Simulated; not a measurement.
A made-up structure of C2H4BCl, singlet:

Cl1  (-2.537, 0.824, -0.419)
B2  (0.567, 0.629, 0.163)
C3  (-0.874, 0.284, -0.144)
C4  (0.121, -0.853, -0.049)
H5  (1.240, 1.092, -0.647)
H6  (0.879, 0.934, 1.227)
H7  (0.474, -1.351, -0.947)
H8  (0.134, -1.501, 0.823)
(Å)

It is relaxed with PBE-D4/def2-SVP and then PBE0-D4/def2-TZVP. Atoms count as bonded within 1.22 times the sum of their covalent radii (H–H: 0.88 Å). The end point is not checked to be a true minimum.

Task: Does its bonding change? (A judgement: the text doesn't fix the answer.)

Result: By the calculation: Yes. Formed: none; broken: B2–C4.

Where it ends: The first stage lowers the energy by 2.38 eV in 24 steps. It ends as C₂H₄BCl ([BH2][C]([CH2])[Cl]):
```
8
angstrom
Cl -1.6342 0.5992 -1.3464
B 0.6172 1.1203 0.2898
C -0.3562 0.0778 -0.2831
C -0.2492 -1.2218 0.0115
H 0.5240 2.2785 0.0256
H 1.4793 0.7232 1.0163
H -0.9233 -1.9755 -0.3812
H 0.5467 -1.5430 0.6733
```

Labels in which every atom is bracketed show which atoms are joined, not bond orders.

For scale, one of the runs: PBE0-D4/def2-TZVP relaxation, 154 basis functions, launched by `dft run in.yaml --threads 2 --pin off --events-out ev --progress --plain --max-ram 4352MiB`. The run took about 20 s on 2 CPU threads of a Oxide Virtual Turin-like (shared host).
